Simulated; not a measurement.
Pu III, 92 electrons, occupied as [Rn] 5f6.

Method: Dirac Kohn-Sham, PBE, spin-unpolarised, spherical densities, finite nucleus; open shells fill j = l - 1/2 first; Fermi nuclear charge, rms radius 5.8948 fm; computed with a radial shooting solver on a logarithmic mesh with Libxc functionals.

Energy parts (Ry):
total: -59338.2415
kinetic: 73410.2739
electron-nucleus: -153751.1873
Hartree: 21998.4472
exchange-correlation: -995.7754

Orbitals (lengths in bohr, moments of r in powers of bohr; r(max) is where P^2 peaks):
orbital  occ.  eigenvalue (Ry)      <r^2>   <1/r>    r(max)
1s1/2       2        -8958.115  0.0002466   127.3  0.007818
2s1/2       2        -1687.532   0.003618   32.34   0.04700
2p1/2       2        -1630.446   0.002477   32.34   0.03331
2p3/2       4        -1317.281   0.003639   23.36   0.04250
3s1/2       2        -429.5225    0.02341   11.75    0.1328
3p1/2       2        -403.0832    0.02096   11.66    0.1227
3p3/2       4        -330.5215    0.02705   9.287    0.1409
3d3/2       4        -288.2251    0.02024   9.191    0.1081
3d5/2       6        -273.6750    0.02186   8.722    0.1130
4s1/2       2        -111.3779     0.1081   5.039    0.2951
4p1/2       2        -99.29433     0.1074   4.932    0.2907
4p3/2       4        -80.17216     0.1344   4.116    0.3258
4d3/2       4        -60.82950     0.1330   3.938    0.3132
4d5/2       6        -57.33520     0.1415   3.774    0.3232
4f5/2       6        -31.88856     0.1335   3.515    0.2735
4f7/2       8        -30.96103     0.1376   3.453    0.2779
5s1/2       2        -25.53643     0.4587   2.250    0.6099
5p1/2       2        -20.75516     0.4958   2.139    0.6260
5p3/2       4        -16.11891     0.6213   1.834    0.6981
5d3/2       4         -9.08842     0.7810   1.611    0.7506
5d5/2       6         -8.39991     0.8353   1.547    0.7741
5f5/2       6         -1.12375      2.370  0.9839    0.9859
5f7/2       0         -1.04893      2.559  0.9527     1.007
6s1/2       2         -4.53295      2.264  0.9375     1.299
6p1/2       2         -3.15951      2.853  0.8275     1.418
6p3/2       4         -2.43453      3.809  0.6992     1.622

The highest occupied level is 5f5/2 at -15.289 eV. Summed over all electrons, <r^2> = 56.91 bohr^2, which gives a Langevin (diamagnetic) susceptibility term of -45.1 x 10^-6 cm^3/mol. For comparison, the ionisation energy in NIST's Atomic Spectra Database is 21.1 eV (semi-empirical). In exact Kohn-Sham theory the highest level is minus the ionisation energy, but local and semilocal functionals leave it too shallow, through self-interaction and a potential that decays too fast; potentials with the right tail come closer. The electron density at the nucleus is 7.244e+06 e/bohr^3.

Beside tabulated values, note that spin-unpolarised runs miss the spin-polarisation part of the exchange energy of open shells.

Cost: the run behind this took 0.15 s of wall time on one thread (processor not recorded).
